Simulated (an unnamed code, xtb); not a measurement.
## CH2B2BrLi: which of two structures lies lower

We compare X, a singlet given by its coordinates, with Y, a singlet given by its coordinates. Both are isolated molecules in the gas phase, relaxed with r2SCAN-D4/def2-SVP.

X (Å):

```xyz
7

C    -0.5263    0.3909    0.3099
B    -0.7943   -0.6863    1.0899
B    -0.4321    1.5876   -0.5212
Br    1.1460    2.3650   -1.3244
Li   -2.4013    1.0111    0.2131
H    -0.9938   -1.6375    1.7722
H    -1.4497    2.2542   -0.7984
```

Close contacts (Å): C1–B2 1.36, C1–B3 1.46, C1–Li5 1.98, B2–Li5 2.50, B3–Br4 1.93, B3–Li5 2.18, B2–H6 1.19, B3–H7 1.25, Li5–H7 1.86.

Y (Å):

```xyz
7

C    -0.9598    0.8061   -0.8658
B    -0.3839    0.5689    0.4860
B    -0.1242   -0.3564   -0.7875
Br    0.7413   -1.9539   -1.6117
Li    0.9875   -1.2649    0.7855
H    -0.3710    1.0357    1.6028
H    -1.6019    1.4786   -1.4345
```

Close contacts (Å): C1–B2 1.49, C1–B3 1.43, B2–B3 1.60, B2–Li5 2.31, B3–Br4 2.00, B3–Li5 2.13, Br4–Li5 2.51, C1–H7 1.09, B2–H6 1.21.

Energies in hartree; the thermal terms are from r2SCAN-D4/def2-SVP harmonic frequencies (ideal gas, rigid rotor, one conformer each, 298.15 K, 1 atm) and include the zero-point energy:

```
                               X            Y
E, CCSD(T)/def2-SVP  −2668.470333  −2668.478977
    E, MP2/def2-SVP  −2668.427086  −2668.437489
  E, MP2/def2-TZVPP  −2668.981324  −2668.988050
  zero-point energy      0.031603      0.033204
       H(298 K) − E      0.038576      0.039867
       G(298 K) − E      0.001292      0.003540
```

Problem. Correct the CCSD(T) difference for the basis set by the MP2 change, then work out ΔE, ΔE₀, ΔH and ΔG for X → Y in kcal/mol (1 Eh = 627.51 kcal/mol) and the equilibrium ratio [Y]/[X].

Solution. 1. Differences Y − X: CCSD(T) −0.008644, MP2 in the small set −0.010403, MP2 in the large set −0.006726 Eh.
2. ΔE = −0.008644 + (−0.006726 − (−0.010403)) = −0.004967 Eh = −3.12 kcal/mol.
3. ΔE₀ = ΔE + ΔZPE = −0.004967 + (+0.001601) Eh = −2.11 kcal/mol.
4. ΔH = ΔE + (+0.001291) Eh = −2.31 kcal/mol.
5. ΔG = ΔE + (+0.002248) Eh = −1.71 kcal/mol, so ΔS = (ΔH − ΔG)/T = −8.4 J/(mol K).
6. kT = 0.9442 mEh, so K = [Y]/[X] = exp(−ΔG/kT) = exp(+2.88) ≈ 18.

Structure Y is favoured at this temperature. An error of 1 kcal/mol in ΔG would change K by a factor of 5.4. Mirror images and further conformers aren't counted.

Other levels gave ΔE = −7.0 (r2SCAN-D4/def2-SVP); −3.3 (HF/def2-SVP); −6.5 (MP2/def2-SVP); −5.4 (CCSD(T)/def2-SVP) kcal/mol. The correlated steps freeze 12 core orbitals; the filled d shell of Br is correlated; the last core shell of Li is correlated, in a basis made for valence electrons. Programs: unnamed code.

Hardware: 14 runs behind this (inputs of 7 atoms), on one thread of Intel Xeon 6975P-C (Granite Rapids). The unnamed code was a development build.
